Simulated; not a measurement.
Values are calculated unless marked as measured or tabulated.
Question: Coulomb parameter of the 4f shell of neutral europium in the model configuration [Xe] 4f5 5d2 6s2, as a second difference U = [E(n + 0.25) + E(n - 0.25) - 2 E(n)] / (0.25)^2 with all orbitals relaxed. "Bare": the charge of the atom changes with n. "Screened": the 5d shell takes up the change at fixed total charge, which measures U(4f,4f) + U(5d,5d) - 2 U(4f,5d). Code: a radial shooting solver on a logarithmic mesh with Libxc functionals. Model: scalar-relativistic Kohn-Sham, LDA (Slater exchange, Perdew-Wang correlation), spin-unpolarised, spherical densities, finite nucleus; Fermi nuclear charge, rms radius 5.1115 fm. Estimate both.

Answer: U(bare) = 14.745 eV, U(screened by 5d) = 5.842 eV, against the Slater integral F0(4f,4f) = 30.119 eV with frozen orbitals. The step up makes a negative ion, whose loosely bound charge lowers the bare value.

Run times: 5 timed runs behind this took 0.12 s of wall time each, on one thread of Arm Neoverse V2. The hosts were shared with other jobs, which can slow a run.
